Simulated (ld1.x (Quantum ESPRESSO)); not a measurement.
Dy: RRKJ pseudisation with PBE, scalar-relativistic reference atom.

```
Element                 : Dy (Z = 66)
Generator               : ld1.x (Quantum ESPRESSO) 7.5
Type                    : norm-conserving RRKJ (Kleinman–Bylander form)
Functional              : PBE
Relativity              : scalar-relativistic
Frozen core             : [Kr] 4d10 4f9
Valence charge          : 11
Reference configuration : 5s2 5p6 5d1 6s2 6p0
Partial waves           : 5s (bound): rc 2.15 bohr; 5d (bound): rc 3.15 bohr; 5f channel at 0.3 Ry: rc 2.60 bohr; 5p (bound): rc 2.60 bohr
Local potential         : the p channel
Core correction         : none
```

Occupied shells without a wave of their own: 6s. They enter only through the test configuration that unscreens the potential.

Results:

| Item | Value |
| --- | --- |
| Cutoffs needed | 21 Ry and 30 Ry (the cutoffs (Ry, on a coarse ladder) from which the occupation-weighted sum of valence levels, in a spherical-Bessel basis at the reference potential, stays within 10 and 1 mRy of its value at 400 Ry) |
| Ghost test | no extra level below or beside the all-electron valence levels (s, d, f, p tested) (spherical-Bessel basis up to 400 Ry, 20 bohr box) |
| Largest excitation error | -1060 meV (all-electron minus pseudo) for 5s2 5p6 5d0 6s0 6p0, out of 7 test configurations |

Generation and tests took about 2.3 s on one core of a shared server CPU.
